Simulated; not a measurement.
A geometry optimisation of CH5AlBeSn with r2SCAN-D4/def2-SVP

The starting geometry of this gas-phase singlet was optimised with GFN2-xTB.

| atom | x (Å) | y (Å) | z (Å) |
| --- | --- | --- | --- |
| C | -0.5224 | -0.0151 | 0.2418 |
| Al | 1.1689 | 0.4375 | -0.7718 |
| Be | -0.7352 | 1.6106 | 0.7373 |
| Sn | 0.9823 | -1.9650 | -1.5710 |
| H | -0.3760 | -0.7172 | 1.0705 |
| H | -0.9375 | 2.7948 | 1.1919 |
| H | 1.7011 | 1.9148 | -0.6199 |
| H | 0.0168 | -1.1603 | -2.8630 |
| H | -1.3558 | -0.3940 | -0.3571 |

Predict what becomes of its bonds when it is optimised with r2SCAN-D4/def2-SVP.

New bonds form, giving a structure with H7 bridging Be3 and Al2, H8 bridging Sn4 and Al2, given below by its coordinates. Distances that change by over a tenth: Be3–H7 (2.81 → 1.64 Å). Contacts that close: C1–Sn4 (3.06 → 2.40 Å), Al2–Be3 (2.70 → 2.38 Å), Al2–H8 (2.87 → 1.85 Å).

The energy falls by 0.53 eV over 22 steps:

| step | E − E(last) (eV) |
| --- | --- |
| 1 | 0.529 |
| 3 | 0.393 |
| 6 | 0.290 |
| 8 | 0.172 |
| 10 | 0.156 |
| 13 | 0.132 |
| 15 | 0.025 |
| 17 | 0.001 |
| 20 | 0.000 |
| 22 | 0.000 |

Final geometry (Å):

```yaml
atoms:
  - { symbol: C, position_ang: [-0.3497, -0.3189, 0.1856] }
  - { symbol: Al, position_ang: [1.4129, 0.2539, -0.8533] }
  - { symbol: Be, position_ang: [-0.3102, 1.4491, 0.2687] }
  - { symbol: Sn, position_ang: [0.3562, -1.9480, -1.4322] }
  - { symbol: H, position_ang: [-0.2366, -0.7987, 1.1731] }
  - { symbol: H, position_ang: [-0.9858, 2.5339, 0.6931] }
  - { symbol: H, position_ang: [1.0388, 1.8582, -0.5709] }
  - { symbol: H, position_ang: [0.4526, -0.2271, -2.3639] }
  - { symbol: H, position_ang: [-1.4361, -0.2963, -0.0414] }
```

Frequencies at the end are all real (lowest 106 cm⁻¹). Atoms past krypton carry core potentials, without spin–orbit terms. Run with an electronic-structure code, 2.9 min on 1 thread of Intel(R) Xeon(R) Processor @ 2.50GHz (Skylake/Cascade Lake), on a shared host.
